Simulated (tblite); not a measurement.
Record of a relaxation.

Species: CH₇NO₂Si₂.
Numbering: `[NH2:1][C:2](=[O:3])[SiH2:4][O:5][SiH3:6]` (hydrogens: H7, H8 on N1; H9, H10 on Si4; H11, H12, H13 on Si6)

Computed with GFN2-xTB (tblite), gas phase: L-BFGS steps from a force-field or distance-geometry start until the largest atomic force falls under 0.01 eV/Å. 12 of its 136 geometries are shown.

Step 0: E = -551.7569 eV, largest atomic force 4.838 eV/Å
```
atom  x, y, z in Å  |  force x, y, z in eV/Å
N1     -2.599   -0.198   -0.864    0.729   0.344   0.830
C2     -1.839   -0.129    0.327   -4.752   0.539   0.733
O3     -2.466    0.131    1.395    1.865  -0.321  -2.706
Si4    -0.035   -0.410    0.372    1.872   0.841   0.045
O5      0.796    0.488   -0.807    1.118  -1.125   1.882
Si6     2.442    0.548   -0.285   -0.751   0.176   0.110
H7     -2.268   -0.801   -1.642   -0.484   1.173   0.824
H8     -3.474    0.380   -0.903    1.142  -1.337  -0.016
H9      0.351   -1.816    0.334   -0.100  -0.130  -0.230
H10     0.420    0.118    1.696   -0.374  -0.204  -0.414
H11     2.668    1.725    0.580   -0.261  -0.182  -0.260
H12     3.367    0.607   -1.396   -0.239  -0.104  -0.309
H13     2.631   -0.642    0.590    0.235   0.330  -0.489
```

Step 12: E = -552.7694 eV, largest atomic force 0.574 eV/Å
```
atom  x, y, z in Å  |  force x, y, z in eV/Å
N1     -2.578   -0.103   -0.892    0.204  -0.029   0.133
C2     -1.913   -0.013    0.282   -0.143  -0.157   0.195
O3     -2.520    0.288    1.298    0.147   0.077  -0.071
Si4    -0.053   -0.458    0.511   -0.042  -0.088  -0.035
O5      0.976    0.287   -0.519   -0.234  -0.113   0.164
Si6     2.564    0.556   -0.254    0.210  -0.072   0.060
H7     -2.159   -0.535   -1.689    0.124   0.000  -0.261
H8     -3.576    0.041   -0.880   -0.031   0.004  -0.039
H9      0.235   -1.903    0.251   -0.272   0.453   0.223
H10     0.217    0.065    1.859   -0.038  -0.295  -0.173
H11     2.604    1.810    0.524    0.155  -0.287  -0.189
H12     3.154    0.594   -1.596   -0.124   0.073   0.164
H13     3.044   -0.630    0.504    0.045   0.433  -0.173
```

Step 25: E = -552.9333 eV, largest atomic force 0.260 eV/Å
```
atom  x, y, z in Å  |  force x, y, z in eV/Å
N1     -2.542   -0.196   -0.904    0.042   0.063   0.092
C2     -1.944    0.031    0.290    0.050  -0.067   0.016
O3     -2.603    0.387    1.251    0.021  -0.001  -0.046
Si4    -0.112   -0.493    0.619   -0.238   0.101  -0.030
O5      1.018    0.193   -0.331   -0.091  -0.010   0.066
Si6     2.607    0.576   -0.304   -0.088   0.014   0.005
H7     -2.017   -0.371   -1.739    0.083  -0.061  -0.038
H8     -3.539   -0.039   -0.986    0.139   0.064   0.000
H9     -0.051   -1.929    0.362    0.056  -0.130  -0.055
H10     0.143   -0.157    2.009    0.035   0.033   0.061
H11     2.744    1.823    0.439   -0.018   0.099  -0.060
H12     2.966    0.646   -1.715   -0.052   0.029  -0.013
H13     3.326   -0.469    0.409    0.061  -0.134   0.002
```

Step 37: E = -553.0078 eV, largest atomic force 0.349 eV/Å
```
atom  x, y, z in Å  |  force x, y, z in eV/Å
N1     -2.367   -0.130   -0.934    0.125  -0.101  -0.059
C2     -1.944   -0.001    0.348    0.157   0.224  -0.216
O3     -2.688    0.449    1.200    0.002  -0.102   0.075
Si4    -0.158   -0.593    0.784   -0.068  -0.123   0.095
O5      0.964    0.177   -0.110   -0.147  -0.093   0.078
Si6     2.524    0.589   -0.342   -0.096  -0.012   0.045
H7     -1.762   -0.437   -1.677    0.022   0.002   0.143
H8     -3.307    0.141   -1.179   -0.033   0.061   0.046
H9     -0.096   -2.020    0.390    0.071   0.217   0.120
H10     0.100   -0.304    2.200   -0.050  -0.102  -0.225
H11     2.722    1.895    0.265    0.017   0.063   0.137
H12     2.638    0.686   -1.784    0.013  -0.067  -0.232
H13     3.371   -0.451    0.238   -0.012   0.033  -0.006
```

Step 49: E = -553.0491 eV, largest atomic force 0.059 eV/Å
```
atom  x, y, z in Å  |  force x, y, z in eV/Å
N1     -2.186   -0.064   -0.959   -0.040  -0.012  -0.006
C2     -1.909    0.023    0.362    0.018  -0.007  -0.033
O3     -2.719    0.488    1.141    0.027  -0.016   0.050
Si4    -0.198   -0.669    0.905    0.010   0.018   0.017
O5      0.917    0.153    0.062    0.018  -0.018  -0.002
Si6     2.408    0.612   -0.404   -0.023  -0.003  -0.008
H7     -1.527   -0.455   -1.606    0.012   0.030  -0.044
H8     -3.075    0.271   -1.303    0.025   0.006  -0.021
H9     -0.086   -2.068    0.479   -0.010  -0.005   0.015
H10     0.011   -0.473    2.331    0.015   0.021   0.019
H11     2.659    1.921    0.191   -0.037  -0.004  -0.004
H12     2.330    0.645   -1.863   -0.008   0.010   0.008
H13     3.371   -0.382    0.064   -0.007  -0.021   0.008
```

Step 61: E = -553.0559 eV, largest atomic force 0.059 eV/Å
```
atom  x, y, z in Å  |  force x, y, z in eV/Å
N1     -2.129   -0.067   -0.973   -0.008   0.036  -0.034
C2     -1.886    0.011    0.358    0.002  -0.012  -0.016
O3     -2.713    0.476    1.119    0.004  -0.036  -0.005
Si4    -0.205   -0.705    0.957   -0.032  -0.019   0.004
O5      0.927    0.098    0.122   -0.022  -0.030  -0.040
Si6     2.367    0.604   -0.431   -0.013   0.027   0.025
H7     -1.420   -0.366   -1.620   -0.022   0.017   0.052
H8     -2.981    0.331   -1.341    0.026  -0.009   0.002
H9     -0.100   -2.113    0.563   -0.007  -0.003   0.009
H10    -0.012   -0.478    2.379    0.005   0.023   0.037
H11     2.575    1.925    0.152    0.027   0.008   0.000
H12     2.200    0.651   -1.883    0.027  -0.019  -0.005
H13     3.373   -0.366   -0.003    0.011   0.015  -0.030
```

Step 74: E = -553.0740 eV, largest atomic force 0.111 eV/Å
```
atom  x, y, z in Å  |  force x, y, z in eV/Å
N1     -2.048    0.027   -0.989   -0.002   0.064   0.003
C2     -1.881   -0.063    0.352   -0.062   0.015   0.002
O3     -2.771    0.257    1.118   -0.053  -0.047   0.037
Si4    -0.208   -0.753    0.991    0.000   0.051   0.043
O5      0.915   -0.134   -0.005   -0.013   0.051  -0.004
Si6     2.300    0.572   -0.475    0.098  -0.050  -0.018
H7     -1.266   -0.103   -1.605    0.004  -0.016  -0.051
H8     -2.890    0.453   -1.350    0.068  -0.041  -0.001
H9     -0.105   -2.203    0.838   -0.032  -0.006   0.001
H10    -0.020   -0.283    2.358    0.057  -0.021  -0.022
H11     2.409    1.880    0.166   -0.045  -0.016  -0.016
H12     2.168    0.660   -1.930   -0.019   0.008   0.034
H13     3.393   -0.310   -0.070   -0.001   0.008  -0.008
```

Step 86: E = -553.0912 eV, largest atomic force 0.070 eV/Å
```
atom  x, y, z in Å  |  force x, y, z in eV/Å
N1     -1.921    0.178   -0.974   -0.041   0.009   0.056
C2     -1.887   -0.119    0.345   -0.053   0.025  -0.007
O3     -2.876    0.000    1.046    0.056  -0.032  -0.004
Si4    -0.211   -0.753    1.041    0.000   0.013  -0.014
O5      0.908   -0.265   -0.034    0.002   0.019   0.032
Si6     2.243    0.529   -0.517   -0.029   0.020   0.012
H7     -1.102    0.088   -1.546    0.045   0.021  -0.012
H8     -2.771    0.539   -1.383    0.016  -0.026  -0.006
H9     -0.162   -2.213    1.045    0.009  -0.021  -0.021
H10     0.059   -0.181    2.355   -0.017   0.018  -0.019
H11     2.246    1.835    0.142    0.033  -0.038  -0.029
H12     2.067    0.643   -1.964   -0.006  -0.009  -0.004
H13     3.402   -0.281   -0.157   -0.014   0.001   0.017
```

Step 98: E = -553.0970 eV, largest atomic force 0.081 eV/Å
```
atom  x, y, z in Å  |  force x, y, z in eV/Å
N1     -1.871    0.241   -0.956    0.009  -0.034   0.073
C2     -1.888   -0.146    0.340   -0.034  -0.006  -0.009
O3     -2.914   -0.147    0.995   -0.007  -0.005  -0.017
Si4    -0.219   -0.751    1.070    0.001  -0.009   0.010
O5      0.912   -0.263    0.010   -0.024  -0.007   0.035
Si6     2.225    0.518   -0.540    0.002  -0.020   0.004
H7     -1.011    0.238   -1.473    0.015   0.015  -0.040
H8     -2.722    0.528   -1.412   -0.031   0.036  -0.008
H9     -0.191   -2.213    1.077    0.049   0.035   0.005
H10     0.042   -0.153    2.374   -0.023  -0.014  -0.008
H11     2.261    1.839    0.082    0.013   0.007  -0.011
H12     1.980    0.594   -1.980    0.039   0.000  -0.016
H13     3.392   -0.285   -0.188   -0.008   0.003  -0.017
```

Step 110: E = -553.1129 eV, largest atomic force 0.174 eV/Å
```
atom  x, y, z in Å  |  force x, y, z in eV/Å
N1     -1.950    0.265   -0.920    0.145   0.061  -0.074
C2     -1.945   -0.239    0.333   -0.006  -0.044  -0.015
O3     -2.973   -0.441    0.951    0.015   0.005   0.010
Si4    -0.221   -0.682    1.048    0.013  -0.017   0.025
O5      0.845   -0.048   -0.005    0.000  -0.005   0.002
Si6     2.281    0.487   -0.546    0.010   0.042  -0.009
H7     -1.080    0.455   -1.389   -0.115  -0.011   0.025
H8     -2.816    0.522   -1.366   -0.061   0.013  -0.016
H9     -0.026   -2.129    1.033    0.009  -0.005   0.032
H10    -0.044   -0.089    2.370    0.024  -0.011  -0.034
H11     2.438    1.835   -0.007    0.021   0.007  -0.006
H12     2.153    0.481   -2.003   -0.054  -0.006   0.015
H13     3.335   -0.417   -0.101    0.000  -0.028   0.045
```

Step 123: E = -553.1196 eV, largest atomic force 0.024 eV/Å
```
atom  x, y, z in Å  |  force x, y, z in eV/Å
N1     -1.996    0.300   -0.909   -0.019   0.013  -0.002
C2     -1.949   -0.288    0.306    0.005   0.001   0.004
O3     -2.961   -0.588    0.914    0.013  -0.008  -0.012
Si4    -0.208   -0.656    1.022    0.022   0.010  -0.002
O5      0.824    0.021   -0.038   -0.005  -0.008   0.013
Si6     2.304    0.473   -0.537   -0.006  -0.001   0.010
H7     -1.149    0.566   -1.380   -0.020  -0.012   0.006
H8     -2.887    0.517   -1.331    0.023   0.003   0.007
H9      0.050   -2.093    1.057   -0.011  -0.003  -0.001
H10    -0.029   -0.034    2.331   -0.017   0.004  -0.006
H11     2.520    1.825   -0.029    0.001   0.002  -0.002
H12     2.194    0.429   -1.994    0.002   0.000  -0.014
H13     3.284   -0.472   -0.015    0.012  -0.002  -0.001
```

Step 135: E = -553.1208 eV, largest atomic force 0.006 eV/Å
```
atom  x, y, z in Å  |  force x, y, z in eV/Å
N1     -1.994    0.338   -0.893    0.000  -0.002   0.000
C2     -1.945   -0.310    0.291   -0.002   0.002   0.005
O3     -2.955   -0.665    0.870    0.002   0.001  -0.004
Si4    -0.210   -0.656    1.032    0.002  -0.002   0.002
O5      0.839    0.011   -0.015   -0.002   0.000  -0.001
Si6     2.308    0.464   -0.546    0.000  -0.001  -0.001
H7     -1.149    0.620   -1.358   -0.001   0.002   0.006
H8     -2.885    0.541   -1.321    0.002   0.000  -0.003
H9      0.046   -2.092    1.096    0.001   0.003  -0.002
H10    -0.068   -0.009    2.333    0.001   0.001  -0.005
H11     2.527    1.823   -0.059   -0.004   0.000   0.003
H12     2.178    0.407   -2.001    0.001  -0.003   0.000
H13     3.303   -0.471   -0.031    0.002   0.000   0.000
```

Problem. Summarise the path.

Solution. The energy falls by 1.3639 eV from step 0 to step 135; nine tenths of that is first reached at step 35. It rises by more than 0.2 meV at steps 75 and 109. The largest force goes from 4.838 to 0.006 eV/Å. Among the bonds O5–Si6 changes most, from 1.727 to 1.626 Å; the atoms move by 0.948 Å rms after alignment.

What follows is the cost of the whole relaxation. Time: 1.3 s of wall time. Hardware: one thread, Arm Neoverse N1 (aarch64), on a shared host.
